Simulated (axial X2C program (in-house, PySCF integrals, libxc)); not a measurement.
Spin–orbit effects down a group: molecules with S, PBE0

Computed with an in-house relativistic program for diatomic molecules, spin-free (one-electron X2C) or two-component (2c: spin–orbit coupling with atomic mean-field Coulomb and Gaunt terms, which also bring small scalar terms), in Dyall basis sets with cores contracted in-house; open shells are unrestricted.

Basis sets: Db dyall-cv3z, Nb dyall-cv3z, S dyall-av3z, Ta dyall-cv3z, V dyall-cv3z.

```json
{"molecule": "VS", "spin-free state": "M_S = 3/2, Λ = 0", "Re (Å)": "2.043", "ωe (cm⁻¹)": "557.4", "De (eV)": "n/a", "2c state": "Ω = 3/2", "Re 2c (Å)": "2.043", "ωe 2c (cm⁻¹)": "557.1", "De 2c (eV)": "n/a"}
{"molecule": "NbS", "spin-free state": "M_S = 3/2, Λ = 0", "Re (Å)": "2.123", "ωe (cm⁻¹)": "555.6", "De (eV)": "5.24", "2c state": "Ω = 3/2", "Re 2c (Å)": "2.122", "ωe 2c (cm⁻¹)": "555.4", "De 2c (eV)": "n/a"}
{"molecule": "TaS", "spin-free state": "?", "Re (Å)": "?", "ωe (cm⁻¹)": "?", "De (eV)": "?", "2c state": "?", "Re 2c (Å)": "?", "ωe 2c (cm⁻¹)": "?", "De 2c (eV)": "?"}
{"molecule": "DbS", "spin-free state": "M_S = 1/2, Λ = 2", "Re (Å)": "2.172", "ωe (cm⁻¹)": "540.1", "De (eV)": "5.87", "2c state": "Ω = 3/2", "Re 2c (Å)": "2.172", "ωe 2c (cm⁻¹)": "536.6", "De 2c (eV)": "5.69"}
```

Task: Estimate the 2c Re and ωe of TaS as the mean of its neighbours in the table.

Result: Re ≈ 2.147 Å, ωe ≈ 546.0 cm⁻¹. The PBE0 runs give the row below, so the estimate misses by 0.048 Å and -24.4 cm⁻¹.

| molecule | spin-free state | Re (Å) | ωe (cm⁻¹) | De (eV) | 2c state | Re 2c (Å) | ωe 2c (cm⁻¹) | De 2c (eV) |
| --- | --- | --- | --- | --- | --- | --- | --- | --- |
| TaS | M_S = 3/2, Λ = 0 | 2.127 | 542.5 | 5.73 | Ω = 3/2 | 2.099 | 570.4 | n/a |

Each entry is the lowest single determinant of a limited PBE0 search at one distance. De goes to single-determinant-based atoms at the same level (for ions the charge split of lowest energy) and is withheld (n/a) where an atom does not fit its ground term or J level. Main or longest-lived isotopes. One determinant is a doubtful description, or other states lie close, for VS, NbS, TaS; these need not be ground states, and all values refer to the states named. With several unpaired electrons the Ω given is that of one determinant, not necessarily of the lowest component. Some light 2c atoms are not at their ground J level, so De misses part of their lowering (0.04 eV or less). The functionals have no current term, which raises determinants with orbital currents. The lowest determinant changes configuration between the Hamiltonians for TaS, so two states are compared there.

Timing: 8 timed runs behind this (inputs of 2 atoms) needed 5.1 to 25 s of wall time each (median 14 s), on 1 to 2 threads of Arm Neoverse V1. The hosts were shared with other jobs.
